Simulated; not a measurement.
Cartesian coordinates in Å:
```
F -1.912 0.239 -1.518
C -1.239 -0.896 -1.113
C 0.083 -0.535 -0.499
O -0.118 0.088 0.745
Si 0.969 1.117 1.426
H -1.865 -1.420 -0.386
H -1.082 -1.531 -1.991
H 0.629 0.121 -1.191
H 0.669 -1.457 -0.375
H 0.317 1.674 2.632
H 2.221 0.403 1.804
H 1.327 2.198 0.467
```

The species carries charge 0 and has multiplicity 1.

Q: List the B3LYP/def2-TZVPP orbital energies in eV (the Gaussian-basis code of the program). (Estimate.)

A: Computed: Occupied: -1799.43, -671.22, -520.73, -278.96, -278.67, -143.90, -99.24, -99.20, -99.20, -32.62, -28.08, -20.91, -17.41, -15.40, -14.15, -13.57, -13.23, -12.33, -12.25, -10.63, -9.85, -9.57, -9.47, -8.78, -8.12. Lowest empty: 0.01, 1.18, 1.25, 1.56, 1.62, 2.24, 2.52, 2.65.

B3LYP here is the variant with VWN-RPA as its local correlation; programs differ in this.
